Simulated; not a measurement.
Initial-state core-level shifts of neutral copernicium when its valence configuration changes from [Rn] 5f14 6d10 7s2. Method: scalar-relativistic Kohn-Sham, SCAN, spin-polarised, spherical densities, finite nucleus; open shells are filled with parallel spins first (spin-orbit coupling, left out, can overturn this in heavy ions); meta-GGA in the generalised Kohn-Sham scheme; Fermi nuclear charge, rms radius 6.07 fm (estimated from 0.836 A^(1/3) + 0.57 fm); computed with a radial shooting solver on a logarithmic mesh with Libxc functionals. Shifts are changes of the shell-averaged eigenvalues in eV (positive: less bound); the change of the density at the nucleus, which sets a Mossbauer isomer shift, is in e/bohr^3, on a base of 4.052e+07.

valence                     4s       5s       5d      6p  density at nucleus
5f14 6d10 7s1.5 7p0.5   -1.307   -1.320   -1.312  -1.397                -776
5f13 6d10 7s2 7p1      -14.179  -13.238  -12.037  -7.182               +1295
5f14 6d10 7s0.5 7p1.5   -3.480   -3.519   -3.493  -3.762               -2528
5f14 6d10 7s1 7p1       -2.356   -2.385   -2.369  -2.603               -1695
5f14 6d9 7s2 7p1        -4.499   -4.471   -4.462  -4.199                +382
5f14 6d8 7s2 7p2        -8.839   -8.770   -8.751  -8.197                +874
5f14 6d9.5 7s2 7p0.5    -2.335   -2.322   -2.318  -2.179                +195
5f14 6d8.5 7s2 7p1.5    -6.670   -6.623   -6.609  -6.213                +612

Cost: 9 timed runs behind this took 0.45 to 0.46 s of wall time each (median 0.46 s), on one thread (processor not recorded).
